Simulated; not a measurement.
Gas-phase reaction R1 → P1 + P2, each structure at its B3LYP-D3(BJ)/def2-SVP stationary point, reached from a drawn start (curvature not checked).
R1, Cl3Fe (SMILES [Cl][Fe]([Cl])[Cl]) (charge 0, multiplicity 6):
```xyz
4

Fe    -0.0001     0.0000    -0.0022
Cl     2.1505    -0.0097    -0.0083
Cl    -1.0669     1.8674    -0.0010
Cl    -1.0835    -1.8577     0.0115
```
P1, Cl2Fe (SMILES [Cl][Fe][Cl]) (charge 0, multiplicity 5):
```xyz
3

Fe     0.000     0.000     0.000
Cl     2.152    -0.004     0.008
Cl    -2.152     0.004    -0.008
```
P2: Cl atom, charge 0, multiplicity 2.

P less R. No zero-point or thermal terms; open shells are unrestricted; no spin–orbit coupling. The spin states of the d-block species are the ones drawn and need not be the lowest.

Cores are frozen in the correlated methods.

The values were computed with Gaussian orbitals. Each number belongs to the level named beside it.

What is the computed reaction energy (CCSD(T)/def2-TZVPP)?

213 kJ/mol

What is the computed reaction energy (CCSD/def2-TZVPP)?

185 kJ/mol

What reaction energy does SCS-MP2/def2-TZVPP give?

148 kJ/mol
